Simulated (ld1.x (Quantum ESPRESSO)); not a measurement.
**At, PAW: configuration errors across variants**

At (Z = 85), PAW, made with ld1.x (Quantum ESPRESSO) 7.5 (PBE, scalar-relativistic). Core [Kr] 4d10 4f14, reference 5s2 5p6 5d10 6s2 6p3 (charge +2). Waves: 5s (bound): rcut 1.10, rcutus 1.25 bohr; 6s (bound): rcut 1.10, rcutus 1.25 bohr; 5p (bound): rcut 1.15, rcutus 1.40 bohr; 6p (bound): rcut 1.15, rcutus 1.40 bohr; 5d (bound): rcut 1.10, rcutus 1.50 bohr; 5d channel at -2.65 Ry: rcut 1.10, rcutus 1.50 bohr. Local part: all-electron potential smoothed inside 1.30 bohr (lloc = -2). Core correction: a·sin(br)/r model core, default radius (ld1.x builds one for every PAW set, though the input has nlcc=.false.). Augmentation charge: BESSEL, radius 1.25 bohr.

All-electron excitation energies from the reference (eV): (1) 5s2 5p6 5d10 6s2 6p5 -29.187; (2) 5s2 5p6 5d10 6s2 6p4 -18.702; (3) 5s2 5p6 5d10 6s2 6p2 27.627; (4) 5s2 5p6 5d9 6s2 6p5 17.183; (5) 5s2 5p6 5d9 6s2 6p6 5.560; (6) 5s2 5p6 5d10 6s2 6p1 64.742; (7) 5s2 5p6 5d10 6s1 6p6 -16.321.

The default core radius of the base comes out at 0.63 bohr.

The overlap operator is not positive definite (basis up to 400 Ry) in “local potential all-electron potential smoothed inside 0.95 bohr (lloc = -1)”. Such files are unfit for use, however small their errors in these radial tests.

3 further variants failed, have other tests or another functional or relativity, and are left out.

A true bound ghost makes a file unfit for plane-wave use even where its test errors are small: the radial tests pick states by their node count and pass the ghost by.

Errors AE − PS in meV (a dash: test not solved or not reliable):

```csv
change,(1),(2),(3),(4),(5),(6),(7),bound ghosts
base,+13,+8.3,-12,-3.3,+1.8,-29,+16,none
"waves 5s (bound): rcut 0.90, rcutus 0.96 bohr; 6s (bound): rcut 0.90, rcutus 0.96 bohr",+14,+8.5,-12,-3.2,+2.1,-30,+12,none
local potential all-electron potential smoothed inside 0.95 bohr (lloc = -1),+14,+8.8,-11,+49,+110,-21,+12,"f (s, p not tested, overlap not positive)"
core correction a·sin(br)/r model core inside 1.56 bohr,+13,+8.4,-12,-3.1,+2.0,-29,+16,none
```

Problem. Give the same row for: waves 5p (bound): rcut 1.15, rcutus 1.78 bohr; 6p (bound): rcut 1.15, rcutus 1.78 bohr.

Solution. +18, +9.8, -12, –, –, –, –; bound ghosts: none.

Cost: 5 timed runs behind this took 3.5 to 5.4 s of wall time each (median 4.1 s), on one thread (processor not recorded).
